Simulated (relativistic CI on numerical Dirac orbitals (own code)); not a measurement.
# Electric-dipole transitions in Cn67+

Computed by Dirac-Coulomb-Breit CI, KLI orbitals optimised for each configuration, model QED, unscaled Slater integrals (own radial code, finite nucleus).

Configurations in the expansion (outside the closed core [Ar] 3d10): 4s2 4p6 4d9, 4s2 4p6 4d8 4f, 4s2 4p5 4d10, 4s2 4p5 4d9 4f, 4s 4p6 4d10, 4s 4p6 4d9 4f, 4s2 4p6 4d8 5s, 4s2 4p6 4d7 4f 5s, 4s2 4p6 4d8 5p, 4s2 4p6 4d8 5d, 4s2 4p5 4d9 5s, 4s2 4p6 4d7 5s2, 4s2 4p6 4d6 4f 5s2, 4s2 4p5 4d7 4f 5s2, 4s 4p6 4d7 4f 5s2. Double excitations out of closed p, d and f shells are left out; levels of such configurations are missing from the list, as are those of other unlisted configurations, and high levels can miss mixing partners.

```tsv
λ vac (Å)	Lower	Upper	A (s⁻¹)	log gf	S velocity/length
8.1081	4s2 4p6 4d9 2D_5/2 [1]	4s2 4p6 4d8 5p 4D°_3/2 [185]	2.14e+13	-0.07	0.91
8.1095	4s2 4p6 4d9 2D_5/2 [1]	4s2 4p6 4d8 5p 2F°_7/2 [184]	2.21e+13	0.24	0.91
8.1320	4s2 4p6 4d9 2D_5/2 [1]	4s2 4p6 4d8 5p 2D°_5/2 [181]	1.50e+13	-0.05	0.92
10.015	4s2 4p6 4d9 2D_3/2 [2]	4s2 4p5 4d10 2P°_1/2 [169]	6.39e+13	0.28	0.99
20.534	4s2 4p5 4d10 2P°_3/2 [29]	4s2 4p5 4d9 4f 2D_5/2 [148]	9.54e+12	0.56	0.72
20.760	4s2 4p6 4d9 2D_5/2 [1]	4s2 4p6 4d8 4f 2P°_3/2 [64]	1.69e+13	0.64	0.80
21.063	4s2 4p6 4d9 2D_5/2 [1]	4s2 4p6 4d8 4f 2D°_5/2 [60]	1.09e+13	0.64	0.72
21.099	4s2 4p6 4d9 2D_5/2 [1]	4s2 4p6 4d8 4f 2F°_7/2 [59]	1.28e+13	0.84	0.80
21.160	4s2 4p6 4d9 2D_3/2 [2]	4s2 4p6 4d8 4f 2F°_5/2 [83]	1.08e+13	0.64	0.80
21.342	4s2 4p6 4d9 2D_3/2 [2]	4s2 4p6 4d8 4f 2F°_5/2 [79]	2.12e+12	-0.06	0.80
21.454	4s2 4p6 4d9 2D_3/2 [2]	4s2 4p6 4d8 4f 2D°_3/2 [77]	9.72e+12	0.43	0.71
23.415	4s2 4p6 4d8 4f 2F°_5/2 [3]	4s2 4p5 4d9 4f 4D_3/2 [97]	3.10e+12	0.01	0.86
23.486	4s2 4p6 4d8 4f 4P°_3/2 [4]	4s2 4p5 4d9 4f 4P_1/2 [99]	6.57e+12	0.04	0.87
23.552	4s2 4p6 4d8 4f 2H°_11/2 [20]	4s2 4p5 4d9 4f 2G_9/2 [120]	3.38e+12	0.45	0.87
23.564	4s2 4p6 4d8 4f 4I°_15/2 [15]	4s2 4p5 4d9 4f 4H_13/2 [116]	6.03e+12	0.85	0.86
23.587	4s2 4p6 4d8 4f 2I°_13/2 [6]	4s2 4p5 4d9 4f 2H_11/2 [100]	6.24e+12	0.80	0.86
23.622	4s2 4p6 4d8 4f 4F°_7/2 [5]	4s2 4p5 4d9 4f 4F_5/2 [96]	3.52e+12	0.25	0.88
23.636	4s2 4p6 4d8 4f 4H°_13/2 [18]	4s2 4p5 4d9 4f 4G_11/2 [118]	4.56e+12	0.66	0.86
23.698	4s2 4p6 4d8 4f 4H°_11/2 [9]	4s2 4p5 4d9 4f 4G_9/2 [101]	5.44e+12	0.66	0.87
23.699	4s2 4p6 4d8 4f 2H°_9/2 [12]	4s2 4p5 4d9 4f 2G_7/2 [104]	3.33e+12	0.35	0.88
23.724	4s2 4p6 4d8 4f 4G°_11/2 [24]	4s2 4p5 4d9 4f 2G_9/2 [123]	3.49e+12	0.47	0.87
23.783	4s2 4p6 4d8 4f 4G°_9/2 [7]	4s2 4p5 4d9 4f 2G_7/2 [98]	4.78e+12	0.51	0.88
24.034	4s2 4p6 4d8 4f 2F°_7/2 [28]	4s2 4p5 4d9 4f 2D_5/2 [127]	4.58e+12	0.38	0.83
24.087	4s2 4p6 4d8 4f 4I°_13/2 [49]	4s2 4p5 4d9 4f 4H_11/2 [143]	3.36e+12	0.54	0.88
24.136	4s2 4p6 4d8 4f 4I°_11/2 [33]	4s2 4p5 4d9 4f 4H_9/2 [132]	3.05e+12	0.43	0.87
24.190	4s2 4p6 4d8 4f 2F°_7/2 [26]	4s2 4p5 4d9 4f 2F_7/2 [125]	3.16e+12	0.35	0.93
24.220	4s2 4p6 4d8 4f 2F°_5/2 [14]	4s2 4p5 4d9 4f 2F_5/2 [105]	3.06e+12	0.21	0.93
24.224	4s2 4p6 4d8 4f 2K°_13/2 [37]	4s2 4p5 4d9 4f 2I_11/2 [133]	3.78e+12	0.60	0.83
24.230	4s2 4p6 4d8 4f 2F°_5/2 [3]	4s2 4p5 4d9 4f 2D_3/2 [91]	1.93e+12	-0.17	0.90
24.233	4s2 4p6 4d8 4f 2K°_15/2 [54]	4s2 4p5 4d9 4f 2I_13/2 [145]	3.70e+12	0.66	0.83
24.275	4s2 4p6 4d8 4f 2I°_11/2 [44]	4s2 4p5 4d9 4f 2H_9/2 [138]	3.62e+12	0.50	0.84
24.356	4s2 4p6 4d8 4f 4G°_11/2 [24]	4s2 4p5 4d9 4f 4G_11/2 [118]	1.80e+12	0.28	0.93
24.747	4s2 4p6 4d8 4f 4G°_9/2 [7]	4s2 4p5 4d9 4f 4G_9/2 [89]	1.49e+12	0.14	0.94
24.772	4s2 4p6 4d8 4f 4F°_7/2 [5]	4s2 4p5 4d9 4f 4F_7/2 [88]	1.24e+12	-0.04	0.93
24.822	4s2 4p6 4d8 4f 4H°_11/2 [9]	4s2 4p5 4d9 4f 4H_11/2 [90]	1.26e+12	0.15	0.95
24.842	4s2 4p6 4d8 4f 2G°_7/2 [10]	4s2 4p5 4d9 4f 2G_7/2 [92]	1.41e+12	0.02	0.91
24.883	4s2 4p6 4d8 4f 2H°_9/2 [12]	4s2 4p5 4d9 4f 2H_9/2 [95]	2.18e+12	0.31	0.94
25.015	4s2 4p6 4d8 4f 2H°_11/2 [20]	4s2 4p5 4d9 4f 4G_11/2 [106]	1.63e+12	0.26	0.95
25.091	4s2 4p6 4d8 4f 2I°_13/2 [6]	4s2 4p5 4d9 4f 2I_13/2 [87]	1.39e+12	0.27	0.97
25.274	4s2 4p6 4d8 4f 4I°_15/2 [15]	4s2 4p5 4d9 4f 4I_15/2 [103]	1.35e+12	0.31	0.98
26.349	4s2 4p6 4d9 2D_3/2 [2]	4s2 4p6 4d8 4f 2P°_1/2 [72]	3.70e+12	-0.11	0.67
26.355	4s2 4p6 4d9 2D_3/2 [2]	4s2 4p6 4d8 4f 2D°_3/2 [71]	2.83e+12	0.07	0.67
26.777	4s2 4p6 4d9 2D_3/2 [2]	4s2 4p6 4d8 4f 2F°_5/2 [70]	2.04e+12	0.12	0.76
26.822	4s2 4p6 4d9 2D_5/2 [1]	4s2 4p6 4d8 4f 2F°_7/2 [28]	1.92e+12	0.22	0.76
26.848	4s2 4p6 4d9 2D_5/2 [1]	4s2 4p6 4d8 4f 2F°_5/2 [27]	1.90e+12	0.09	0.66
```

Terms are leading LS components. Brackets give the number of a level in order of energy, since labels repeat. The list gives strong lines, with weight on those to low levels, among the lowest 200 of 2742 levels, so that lines to higher ones, which can be the strongest, are missing. Levels whose partners in the same complex of configurations lie outside the list can be far off, and so can their lines. Rates are taken at the computed energies, electric ones in the length gauge. A velocity-to-length ratio far from 1 marks an uncertain rate.

At this charge energies of transitions that change n are usually good to better than 1 %, and those within a shell (Δn = 0) to a few per cent.

LS names give the leading component of a level, which can be under half, so a name can repeat, a term be missing and a line seem to break the LS rules.

Run time: the calculation behind this took 3.1 s of wall time on one thread of Arm Neoverse N1. The host was shared with other jobs, which can slow a run.
